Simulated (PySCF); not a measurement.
Br₃Sb, singlet, geometry from GFN2-xTB (all electrons, no relativity).

The PySCF input:
```python
from pyscf import gto, scf, dft

mol = gto.Mole()
mol.atom = '''
    Sb   -0.00413985   -0.01064399    0.88516115
    Br    0.53481106   -2.11563932   -0.45294609
    Br    1.57237210    1.52686154   -0.40429270
    Br   -2.10115080    0.60428760   -0.43256745
'''
mol.basis = 'sto-3g'
mol.verbose = 4
mol.build()

mf = dft.RKS(mol)
mf.xc = 'm06l'
mf.kernel()
```

Q: Give the nuclear repulsion energy at the level M06L/STO-3G run with PySCF.

A: 1623.8921 Eh

Q: Estimate the dipole moment that M06L/STO-3G returns for this input.

A: 1.45 D

Q: What Mulliken (on the basis functions themselves) charges in atom order does M06L/STO-3G give?

A: Sb1 0.46, Br2 -0.15, Br3 -0.15, Br4 -0.15
